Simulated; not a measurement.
The chlorine ion Cl+, 16 electrons, occupied as [Ne] 3s2 3p3 4s1 (not the ground configuration).

Method: scalar-relativistic Kohn-Sham, PBE, spin-unpolarised, spherical densities, finite nucleus; Fermi nuclear charge, rms radius 3.3654 fm; computed with a radial shooting solver on a logarithmic mesh with Libxc functionals.

Energy parts (hartree):
part                       energy
total                  -460.36306
kinetic                 462.48434
electron-nucleus      -1087.35535
Hartree                 191.93101
exchange-correlation    -27.42306

Orbitals (lengths in bohr, moments of r in powers of bohr; <r^-3> diverges for s and p1/2; r(max) is where P^2 peaks):
| orbital | occ. | eigenvalue (hartree) | <r> | <r^-3> | r(max) | <r^2> |
|---|---|---|---|---|---|---|
| 1s | 2 | -101.8890 | 0.09097 | - | 0.05946 | 0.01114 |
| 2s | 2 | -10.04058 | 0.4438 | - | 0.3616 | 0.2340 |
| 2p | 6 | -7.79942 | 0.4063 | 102.6 | 0.3015 | 0.2057 |
| 3s | 2 | -1.39044 | 1.449 | - | 1.250 | 2.416 |
| 3p | 3 | -0.90748 | 1.622 | 9.686 | 1.353 | 3.086 |
| 4s | 1 | -0.28696 | 4.157 | - | 3.726 | 19.50 |

The highest occupied level is 4s at -7.809 eV. The density falls to 0.001 e/bohr^3 at r = 4.58 bohr. Summed over all electrons, <r^2> = 35.31 bohr^2, which gives a Langevin (diamagnetic) susceptibility term of -28 x 10^-6 cm^3/mol.

The run behind this took 0.06 s of wall time on one thread (processor not recorded).
